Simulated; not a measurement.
Lu II, configuration [Xe] 4f14 6s2. Calculated with a radial shooting solver on a logarithmic mesh with Libxc functionals: scalar-relativistic Kohn-Sham, HCTH/407, spin-polarised, spherical densities, finite nucleus; Fermi nuclear charge, rms radius 5.37 fm.

Radial electron density D(r) = 4 pi r^2 rho(r):

| r (bohr) | D(r) (e/bohr) |
|---|---|
| 0.003265 | 35.05 |
| 0.004425 | 49.96 |
| 0.005997 | 67.19 |
| 0.008127 | 83.69 |
| 0.01101 | 94.56 |
| 0.01505 | 95.44 |
| 0.02039 | 88.49 |
| 0.02764 | 86.16 |
| 0.03746 | 101.3 |
| 0.05076 | 124.6 |
| 0.0688 | 125.4 |
| 0.09399 | 102.8 |
| 0.1274 | 104.3 |
| 0.1726 | 116.5 |
| 0.234 | 83.21 |
| 0.3171 | 56.98 |
| 0.4297 | 68.07 |
| 0.5824 | 53.31 |
| 0.7957 | 26.35 |
| 1.078 | 15.20 |
| 1.461 | 8.076 |
| 1.981 | 2.854 |
| 2.684 | 1.171 |
| 3.638 | 0.6400 |
| 4.97 | 0.1948 |
| 6.736 | 0.02408 |
| 9.129 | 0.0006841 |

D(r) has 4 maxima, at r = 0.0131, 0.0596, 0.166, 0.447 bohr, and minima at 0.0253, 0.108, 0.315 bohr, inside which lie 1.92, 11.08, 29.73 electrons.

Run time: the run behind this took 0.3 s of wall time on one thread (processor not recorded).
